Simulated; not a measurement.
A barrier at the coupled-cluster level

Start structure (CH$_{6}$ClNSi, closed shell), relaxed at PBE0-D4/def2-TZVP:

```csv
atom,x (Å),y (Å),z (Å)
Si1,-0.7007,0.0038,-1.8123
Cl2,1.4295,0.0074,-2.1555
H3,-1.3551,0.8541,0.4560
N4,-0.4329,0.6371,0.0867
C5,0.3074,-0.2320,1.0179
H6,-0.7703,-1.4243,-1.2743
H7,0.0491,1.5270,-0.0161
H8,-0.2585,-1.1515,1.1534
H9,0.4667,0.2545,1.9830
H10,1.2648,-0.4759,0.5612
```

The step: CH₅N ([CH3][NH2]) + SiHCl ([SiH][Cl]) → CH₆ClNSi ([CH3][NH][SiH2][Cl]); bonds formed: Si1–H3; dative contacts that become bonds: Si1–N4; bonds broken: H3–N4. Program: an electronic-structure code. Basis: def2-TZVPP and def2-QZVPP. Cores are frozen in the correlated methods. Extrapolation: Hartree–Fock as exp(−7.88 √X), correlation as X^−2.97. Energies below are by CCSD(T) at an estimated basis limit (MP2 extrapolated from triple and quadruple zeta, plus CCSD(T) − MP2 in triple zeta).

What are the electronic barrier and the energy of the step, from the start structure to the end structure? (Judge from chemistry; the value comes from the calculation.)

Computed: Barrier 39.74 kcal/mol; step energy -32.01 kcal/mol (downhill); reverse barrier, their difference, 71.75 kcal/mol. Barrier and step energy count from the start structure, the reverse barrier from the end structure.

The saddle point: One imaginary mode of 1511i cm⁻¹.
```tsv
pair	start (Å)	saddle (Å)	end (Å)
Si1–H3	2.51	1.63	1.48
Si1–N4	2.02	1.84	1.70
H3–N4	1.02	1.38	2.57
```

Zero-point energy (harmonic, PBE0-D4): ZPE is 48.70 kcal/mol at the start and 44.39 kcal/mol at the saddle, so the barrier goes from 39.74 to 35.43 kcal/mol.

First-order rate constant out of the start structure at 898 K by transition-state theory, with harmonic vibrational free energies alone and no tunnelling: ΔA‡ = 35.41 kcal/mol, so k = (kB T/h) exp(−ΔA‡/kB T) ≈ 10^5 s⁻¹ (an order of magnitude at best: rotation, the number of equivalent paths and anharmonicity are left out).

T1 diagnostic: at most 0.013. The restricted Hartree–Fock reference is unstable towards an unrestricted one at one or more of these structures.

Losses and insertions of silylenes and their heavier kin drive the gas-phase chemistry of silicon and germanium vapour deposition.

Labels in which every atom is bracketed show which atoms are joined, not bond orders.

For scale, one of the runs: CCSD(T)/def2-TZVPP, 230 basis functions, launched by `dft run in.yaml --threads 4 --pin off --events-out ev --progress --plain --max-ram 9574MiB`. Time: 79 s of wall clock on 4 CPU threads of an Arm Neoverse V1; the host was shared. Peak host memory: 3.8 GiB.
